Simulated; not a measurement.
Cd6+, 42 electrons, occupied as [Kr] 4d5 5s1 (not the ground configuration).

All-electron calculation, scalar-relativistic Kohn-Sham, r2SCAN, spin-polarised, spherical densities, finite nucleus; open shells are filled with parallel spins first (spin-orbit coupling, left out, can overturn this in heavy ions); meta-GGA in the generalised Kohn-Sham scheme; Fermi nuclear charge, rms radius 4.6087 fm. Program: a radial shooting solver on a logarithmic mesh with Libxc functionals.

Energy parts (Ry):
| part | energy |
|---|---|
| total | -11168.48368 |
| kinetic | 11623.43344 |
| electron-nucleus | -26683.05254 |
| Hartree | 4193.92127 |
| exchange-correlation | -302.78586 |

Orbitals (lengths in bohr, moments of r in powers of bohr; <r^-3> diverges for s and p1/2; r(90%) holds 90 % of the orbital's charge):
orbital  occ.  eigenvalue (Ry)  <r^-3>  r(90%)
1s up       1        -1961.148       -  0.0546
1s down     1        -1961.144       -  0.0546
2s up       1        -299.0555       -   0.203
2s down     1        -298.9013       -   0.203
2p up       3        -268.9301    4067   0.187
2p down     3        -268.8147    4070   0.187
3s up       1        -62.49557       -   0.526
3s down     1        -62.45240       -   0.525
3p up       3        -52.54985   741.2   0.535
3p down     3        -52.48878   739.6   0.535
3d up       5        -37.05501   101.2   0.527
3d down     5        -36.93287   101.0   0.527
4s up       1        -15.56060       -    1.23
4s down     1        -15.02139       -    1.23
4p up       3        -12.50925   136.0    1.33
4p down     3        -11.95356   137.8    1.33
4d up       5         -7.94267   14.44    1.59
4d down     0         -7.35583   14.76    1.58
5s up       1         -5.46647       -    2.64
5s down     0         -4.88066       -    2.76

The highest occupied level is 5s up at -74.375 eV. The configuration is held as typed, so some empty levels lie below it. The density falls to 0.001 e/bohr^3 at r = 3.01 bohr. Summed over all electrons, <r^2> = 20.36 bohr^2, which gives a Langevin (diamagnetic) susceptibility term of -16.1 x 10^-6 cm^3/mol. The spin density at the nucleus is 66.50 e/bohr^3 (1s 0.53, 2s -4.43, 3s 3.33, 4s -4.23, 5s 71.30). The electron density at the nucleus is 1.637e+05 e/bohr^3 (large components only). Spin moment in Bohr magnetons: 6.

Time and hardware: the calculation behind this took 0.29 s (wall time) on one thread (processor not recorded).
